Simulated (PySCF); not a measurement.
Geometry:
```csv
atom,x (Å),y (Å),z (Å)
In1,1.445,-0.123,1.136
C2,0.637,-0.337,3.109
H3,-0.451,-0.190,3.063
H4,1.071,0.404,3.796
H5,0.845,-1.343,3.500
C6,3.276,-0.022,0.028
H7,3.037,-0.059,-1.044
H8,3.930,-0.869,0.278
H9,3.811,0.914,0.245
O10,0.178,1.448,0.238
C11,-0.826,1.346,-0.515
C12,-1.508,2.635,-0.873
C13,-1.345,0.135,-1.036
C14,-0.806,-1.126,-0.797
C15,-1.461,-2.336,-1.480
F16,-2.556,-2.017,-2.171
F17,-1.804,-3.243,-0.570
F18,-0.596,-2.900,-2.323
O19,0.183,-1.451,-0.090
H20,-0.770,3.316,-1.324
H21,-1.862,3.118,0.051
H22,-2.352,2.498,-1.560
H23,-2.219,0.193,-1.681
```

- KT2/pcSseg-1 (def2-TZVP on In) with gauge-including orbitals
- structure optimised with PBE0-D3(BJ)/def2-SVP
- code: PySCF
- averaged over atoms made equivalent by symmetry, fast rotation or ring inversion, no solvent, a single conformation, scalar relativity only through the core potential

Chemical shifts δ = σref − σ; $^{13}$C, $^{1}$H vs TMS; $^{17}$O vs H2O; $^{19}$F vs CFCl3, all at this level.

| atoms | nucleus | count | δ (ppm) |
| --- | --- | --- | --- |
| C15 | $^{13}$C | 1 | 122.8 |
| C12 | $^{13}$C | 1 | 29.6 |
| O19 | $^{17}$O | 1 | 300.5 |
| C2/C6 | $^{13}$C | 2 | ? |
| H20/H21/H22 | $^{1}$H | 3 | 2.02 |
| C11 | $^{13}$C | 1 | ? |
| H23 | $^{1}$H | 1 | 5.58 |
| F16/F17/F18 | $^{19}$F | 3 | ? |
| O10 | $^{17}$O | 1 | 358.4 |
| C13 | $^{13}$C | 1 | 92.2 |
| H3/H4/H5/H7/H8/H9 | $^{1}$H | 6 | 0.12 |
| C14 | $^{13}$C | 1 | ? |

Fill in the missing shifts.

Answers


- C11: 187.2 ppm, carbon bonded to 2 C, O
- C14: 167.3 ppm, carbon bonded to 2 C, O
- C2/C6: -5.7 ppm, carbon bonded to In, 3 H
- F16/F17/F18: -116.5 ppm, fluorine bonded to C

In is described by an effective core potential, so it has no shielding of its own here; spin–orbit effects on the atoms bonded to it, which can be large, are absent, and the values of these neighbours are rough. Shifts are as computed, not scaled to solution data. Of 1328 compounds with measured shifts, 309 miss one by over three times the rms of a fit or turn the order of signals round; such compounds aren't used in these exercises. Signals without a measured value on file couldn't be tested in this way. Unscaled 19F shifts against computed CFCl3 carry errors that often reach 10 to 50 ppm. Unscaled 17O shifts of doubly bonded oxygen tend to come out too high, by tens of ppm or more. Experimental scales use liquid or dissolved standards, which lie at an offset from isolated H2O (liquid H2O: subtract about 36 ppm).

The KT2/pcSseg-1 In:def2-TZVP NMR shielding run behind this (23 atoms in its input) needed 46 s of wall time on 2 threads of AMD EPYC 9R45, with a peak memory of 2.2 GiB. The host was shared with other jobs, which can slow a run.
